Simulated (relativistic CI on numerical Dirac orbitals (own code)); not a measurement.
## Level scheme of Pb¹⁸⁺

Method of calculation: Dirac-Coulomb-Breit CI, orbitals from a KLI potential per configuration, a model potential for QED, unscaled Slater integrals (own radial code, finite nucleus).

Configurations in the expansion (outside the closed core [Kr] 4d10): 4f14 5s2 5p2, 4f14 5s 5p3, 4f14 5s2 5p 5d, 4f13 5s2 5p3, 4f14 5s 5p2 5d, 4f14 5s2 5p 5f, 4f14 5s 5p2 5f, 4f14 5s2 5p 5g, 4f14 5s2 5p 6s, 4f14 5p3 5d, 4f13 5s2 5p2 5d, 4f14 5s 5p 5d2, 4f14 5s 5p2 5g, 4f14 5s2 5p 6p, 4f14 5s2 5d 5f, 4f14 5p3 6s, 4f14 5s 5p2 6s, 4f14 5s2 5p 6d, 4f14 5s 5p 5d 6s, 4f14 5p4, 4f13 5p5, 4f14 5s2 5d2, 4f14 5s 5d3, 4f14 5s 5d2 5f, 4f14 5p2 5d2, 4f14 5p 5d3, 4f13 5p3 5d2, 4f14 5p 5d2 5f, 4f14 5s2 5f2, 4f14 5s 5d 5f2, 4f14 5s 5f3, 4f14 5s2 5d 6s, 4f14 5s 5d2 6s, 4f14 5s 5d 5f 6s, 4f14 5p2 5f2, 4f14 5p 5d 5f2, 4f13 5p3 5f2, 4f14 5p 5f3, 4f14 5s2 5g2, 4f14 5s 5d 5g2, 4f14 5s 5f 5g2, 4f14 5p3 5f, 4f13 5p4 5f, 4f14 5s2 6s2, 4f14 5s 5d 6s2, 4f14 5s 5f 6s2. Double excitations out of closed p, d and f shells are left out; levels of such configurations are missing from the list, as are those of other unlisted configurations, and high levels can miss mixing partners. Some configurations lack a partner that the ground configuration has and come out too high, among them 4f13 5s2 5p2 5d, 4f14 5s 5p2 5g, 4f14 5s2 5p 5g, 4f14 5s2 5p 6s, 4f14 5s2 5p 6p.

The lowest level is 4f14 5s2 5p2 3P_0, with 72 % of that term; Hund's rules for 4f14 5s2 5p2 give 3P with J = 0, in agreement.

| No. | Configuration | Term | J | E (eV) | % | Landé g | Lifetime (s) | jj configuration (%) |
| --- | --- | --- | --- | --- | --- | --- | --- | --- |
| 1 | 4f14 5s2 5p2 | 3P | 0 | 0.000 | 72 |  |  | 5p1/2^2 (99) |
| 2 | 4f14 5s2 5p2 | 3P | 1 | 26.797 | 99 | 1.500 | 7.84e-06 | 5p1/2 5p3/2 (99) |
| 3 | 4f14 5s2 5p2 | 1D | 2 | 28.924 | 61 | 1.191 | 1.46e-04 | 5p1/2 5p3/2 (99) |
| 4 | 4f14 5s2 5p2 | 3P | 2 | 57.387 | 60 | 1.306 | 3.97e-06 | 5p3/2^2 (98) |
| 5 | 4f14 5s2 5p2 | 1S | 0 | 62.157 | 71 |  | 2.73e-06 | 5p3/2^2 (98) |
| 6 | 4f14 5s 5p3 | 3P° | 2 | 71.678 | 40 | 1.626 | 1.42e-10 | 5s 5p3/2 (93) |
| 7 | 4f14 5s 5p3 | 3D° | 1 | 79.138 | 42 | 0.999 | 1.20e-11 | 5s 5p3/2 (89) |
| 8 | 4f13 5s2 5p3 | 3G | 5 | 95.863 | 50 | 1.218 |  | 4f7/2^7 5p3/2 (99) |
| 9 | 4f14 5s 5p3 | 3D° | 2 | 95.893 | 44 | 1.514 | 2.44e-10 | 5s 5p1/2 5p3/2^2 (87) |
| 10 | 4f13 5s2 5p3 | 3D | 2 | 96.386 | 34 | 1.059 | 3.71e-07 | 4f7/2^7 5p3/2 (95) |
| 11 | 4f13 5s2 5p3 | 3F | 3 | 97.044 | 38 | 1.136 | 1.29e-06 | 4f7/2^7 5p3/2 (98) |
| 12 | 4f13 5s2 5p3 | 3F | 4 | 98.078 | 49 | 1.198 | 1.40e-03 | 4f7/2^7 5p3/2 (98) |
| 13 | 4f14 5s2 5p 5d | 3F° | 2 | 98.526 | 62 | 0.821 | 1.64e-09 | 5p1/2 5d3/2 (89) |
| 14 | 4f14 5s 5p3 | 3D° | 3 | 100.202 | 84 | 1.316 | 2.39e-10 | 5s 5p1/2 5p3/2^2 (84) |
| 15 | 4f13 5s2 5p3 | 3D | 1 | 100.294 | 59 | 0.445 | 1.42e-06 | 4f5/2^5 4f7/2^8 5p3/2 (99) |
| 16 | 4f13 5s2 5p3 | 3G | 4 | 101.806 | 26 | 1.056 | 1.52e-05 | 4f5/2^5 4f7/2^8 5p3/2 (99) |
| 17 | 4f13 5s2 5p3 | 3F | 2 | 102.579 | 52 | 0.842 | 1.47e-06 | 4f5/2^5 4f7/2^8 5p3/2 (95) |
| 18 | 4f13 5s2 5p3 | 3F | 3 | 103.268 | 34 | 1.012 | 8.13e-06 | 4f5/2^5 4f7/2^8 5p3/2 (98) |
| 19 | 4f14 5s 5p3 | 3P° | 0 | 104.929 | 95 |  | 1.76e-11 | 5s 5p1/2 5p3/2^2 (95) |
| 20 | 4f14 5s2 5p 5d | 3D° | 1 | 105.672 | 34 | 1.116 | 2.98e-12 | 5p1/2 5d3/2 (47) |
| 21 | 4f14 5s 5p3 | 1D° | 2 | 108.788 | 27 | 1.065 | 7.55e-12 | 5s 5p1/2 5p3/2^2 (50) |
| 22 | 4f14 5s 5p3 | 3P° | 1 | 109.101 | 43 | 1.214 | 4.62e-12 | 5s 5p1/2 5p3/2^2 (69) |
| 23 | 4f14 5s2 5p 5d | 3F° | 3 | 110.043 | 61 | 1.125 | 8.07e-12 | 5p1/2 5d5/2 (81) |
| 24 | 4f14 5s 5p3 | 1D° | 2 | 112.162 | 30 | 1.266 | 3.52e-12 | 5p1/2 5d5/2 (52) |
| 25 | 4f14 5s 5p3 | 3S° | 1 | 112.171 | 32 | 1.211 | 2.88e-12 | 5s 5p1/2 5p3/2^2 (71) |
| 26 | 4f13 5s2 5p3 | 5F | 5 | 123.584 | 55 | 1.249 | 4.88e-06 | 4f7/2^7 5p1/2 5p3/2^2 (99) |
| 27 | 4f13 5s2 5p3 | 3F | 4 | 124.065 | 39 | 1.211 | 3.09e-06 | 4f7/2^7 5p1/2 5p3/2^2 (98) |
| 28 | 4f13 5s2 5p3 | 3F | 2 | 124.553 | 55 | 0.919 | 4.00e-07 | 4f7/2^7 5p1/2 5p3/2^2 (99) |
| 29 | 4f13 5s2 5p3 | 3F | 3 | 124.677 | 41 | 1.186 | 5.22e-07 | 4f7/2^7 5p1/2 5p3/2^2 (97) |
| 30 | 4f13 5s2 5p3 | 3F | 4 | 126.825 | 60 | 1.156 | 1.35e-06 | 4f7/2^7 5p1/2 5p3/2^2 (96) |
| 31 | 4f13 5s2 5p3 | 3G | 5 | 126.835 | 74 | 1.147 | 1.86e-05 | 4f7/2^7 5p1/2 5p3/2^2 (99) |
| 32 | 4f13 5s2 5p3 | 3H | 6 | 127.014 | 100 | 1.164 | 1.84e-05 | 4f7/2^7 5p1/2 5p3/2^2 (100) |
| 33 | 4f13 5s2 5p3 | 1P | 1 | 127.214 | 64 | 1.041 | 3.31e-07 | 4f7/2^7 5p1/2 5p3/2^2 (99) |
| 34 | 4f13 5s2 5p3 | 3D | 3 | 127.319 | 39 | 1.107 | 3.41e-07 | 4f7/2^7 5p1/2 5p3/2^2 (93) |
| 35 | 4f13 5s2 5p3 | 3P | 2 | 127.707 | 42 | 1.167 | 1.55e-07 | 4f7/2^7 5p1/2 5p3/2^2 (95) |
| 36 | 4f13 5s2 5p3 | 5F | 2 | 128.459 | 43 | 0.889 | 1.71e-07 | 4f5/2^5 4f7/2^8 5p1/2 5p3/2^2 (96) |
| 37 | 4f13 5s2 5p3 | 5F | 1 | 128.501 | 57 | 0.332 | 2.79e-07 | 4f5/2^5 4f7/2^8 5p1/2 5p3/2^2 (99) |
| 38 | 4f13 5s2 5p3 | 3G | 3 | 129.044 | 41 | 0.987 | 5.21e-07 | 4f5/2^5 4f7/2^8 5p1/2 5p3/2^2 (91) |
| 39 | 4f14 5s 5p3 | 3P° | 2 | 129.574 | 32 | 1.365 | 7.16e-11 | 5s 5p3/2^3 (59) |
| 40 | 4f13 5s2 5p3 | 3H | 4 | 129.612 | 43 | 1.064 | 5.67e-07 | 4f5/2^5 4f7/2^8 5p1/2 5p3/2^2 (96) |
| 41 | 4f13 5s2 5p3 | 3D | 3 | 130.834 | 49 | 1.176 | 4.35e-07 | 4f7/2^7 5p1/2 5p3/2^2 (85) |
| 42 | 4f13 5s2 5p3 | 1G | 4 | 131.203 | 46 | 1.061 | 1.20e-06 | 4f7/2^7 5p1/2 5p3/2^2 (89) |
| 43 | 4f13 5s2 5p3 | 3H | 5 | 131.974 | 53 | 1.024 | 1.93e-05 | 4f5/2^5 4f7/2^8 5p1/2 5p3/2^2 (100) |
| 44 | 4f13 5s2 5p3 | 3D | 2 | 132.039 | 51 | 1.065 | 3.04e-08 | 4f5/2^5 4f7/2^8 5p1/2 5p3/2^2 (99) |
| 45 | 4f13 5s2 5p3 | 3F | 3 | 132.223 | 44 | 1.082 | 9.70e-08 | 4f5/2^5 4f7/2^8 5p1/2 5p3/2^2 (86) |
| 46 | 4f13 5s2 5p3 | 3G | 4 | 132.645 | 49 | 1.036 | 8.51e-07 | 4f5/2^5 4f7/2^8 5p1/2 5p3/2^2 (88) |
| 47 | 4f13 5s2 5p3 | 3P | 1 | 132.741 | 61 | 1.130 | 1.98e-08 | 4f5/2^5 4f7/2^8 5p1/2 5p3/2^2 (99) |
| 48 | 4f13 5s2 5p3 | 3P | 0 | 132.965 | 100 |  | 1.66e-08 | 4f5/2^5 4f7/2^8 5p1/2 5p3/2^2 (100) |
| 49 | 4f14 5s2 5p 5d | 3P° | 1 | 133.383 | 43 | 1.153 | 2.70e-12 | 5p3/2 5d3/2 (78) |
| 50 | 4f14 5s2 5p 5d | 3D° | 2 | 133.727 | 43 | 1.029 | 2.21e-12 | 5p3/2 5d3/2 (84) |
| 51 | 4f14 5s2 5p 5d | 3F° | 4 | 133.902 | 99 | 1.249 | 9.63e-07 | 5p3/2 5d5/2 (99) |
| 52 | 4f14 5s2 5p 5d | 3P° | 0 | 134.609 | 94 |  | 2.67e-12 | 5p3/2 5d3/2 (94) |
| 53 | 4f14 5s2 5p 5d | 3D° | 3 | 134.822 | 37 | 1.158 | 2.47e-12 | 5p3/2 5d3/2 (81) |
| 54 | 4f13 5s2 5p3 | 3G | 3 | 135.945 | 69 | 0.841 | 4.43e-07 | 4f5/2^5 4f7/2^8 5p1/2 5p3/2^2 (98) |
| 55 | 4f13 5s2 5p3 | 1D | 2 | 136.942 | 35 | 0.934 | 9.35e-08 | 4f5/2^5 4f7/2^8 5p1/2 5p3/2^2 (98) |
| 56 | 4f14 5s2 5p 5d | 3P° | 1 | 141.170 | 30 | 1.309 | 4.12e-12 | 5s 5p3/2^3 (45) |
| 57 | 4f14 5s2 5p 5d | 3P° | 2 | 142.350 | 30 | 1.306 | 3.12e-12 | 5p3/2 5d5/2 (55) |
| 58 | 4f14 5s2 5p 5d | 1F° | 3 | 143.654 | 55 | 1.146 | 2.63e-12 | 5p3/2 5d5/2 (84) |
| 59 | 4f14 5s 5p2 5d | 5F | 1 | 144.788 | 53 | 0.370 | 5.06e-11 | 5s 5p1/2^2 5d3/2 (92) |
| 60 | 4f14 5s 5p2 5d | 5F | 2 | 145.696 | 26 | 1.201 | 6.60e-11 | 5s 5p1/2^2 5d3/2 (81) |
| 61 | 4f14 5s2 5p 5d | 1P° | 1 | 147.569 | 45 | 0.992 | 2.54e-12 | 5p3/2 5d5/2 (51) |
| 62 | 4f14 5p4 | 3P | 2 | 151.784 | 34 | 1.241 | 1.20e-11 | 5p3/2^2 (50) |
| 63 | 4f14 5s 5p2 5d | 5D | 3 | 152.534 | 28 | 1.375 | 1.10e-11 | 5s 5p1/2^2 5d5/2 (88) |
| 64 | 4f13 5s2 5p3 | 3F | 4 | 157.250 | 53 | 1.184 | 4.43e-07 | 4f7/2^7 5p3/2^3 (97) |
| 65 | 4f13 5s2 5p3 | 1F | 3 | 157.723 | 34 | 1.103 | 2.06e-07 | 4f7/2^7 5p3/2^3 (97) |
| 66 | 4f13 5s2 5p3 | 3G | 5 | 158.472 | 59 | 1.184 | 1.85e-06 | 4f7/2^7 5p3/2^3 (98) |
| 67 | 4f14 5p4 | 1S | 0 | 158.598 | 49 |  | 7.79e-12 | 5p3/2^2 (83) |
| 68 | 4f14 5s 5p2 5d | 3F | 2 | 160.431 | 33 | 1.013 | 6.06e-12 | 5s 5p1/2^2 5d5/2 (43) |
| 69 | 4f13 5s2 5p3 | 1D | 2 | 160.461 | 33 | 1.028 | 5.70e-11 | 4f7/2^7 5p3/2^3 (88) |
| 70 | 4f13 5s2 5p3 | 3F | 3 | 161.542 | 37 | 1.007 | 3.74e-08 | 4f5/2^5 4f7/2^8 5p3/2^3 (98) |

Energies count from the lowest computed level; ° marks odd parity; lifetimes are radiative, by E1, M1, E2, M2, E3 decay to levels of this space only; some are left blank where a channel outside the calculation adds to the decay or the decay crosses a small, uncertain gap. Filled j subshells are mostly left out of the jj labels.

The mean weight of the leading LS term, summed over parents, in these 70 levels is 51 %, and that of the leading jj configuration (from the same eigenvectors) 88 %, so jj coupling describes them better and the LS labels are nominal.

At this charge transitions that keep the count of f electrons are usually good to a few per cent. Levels that differ in their count of f electrons can be misplaced by several ten thousand cm⁻¹, since the correlation energy of f electrons is missing or only estimated; rates across such gaps can be off by orders of magnitude.

LS names give the leading component of a level, which can be under half, so a name can repeat, a term be missing and a line seem to break the LS rules.

Run time: the calculation behind this took 18 s (wall time) on one thread of Arm Neoverse V2. The host was shared with other jobs, which can slow a run.
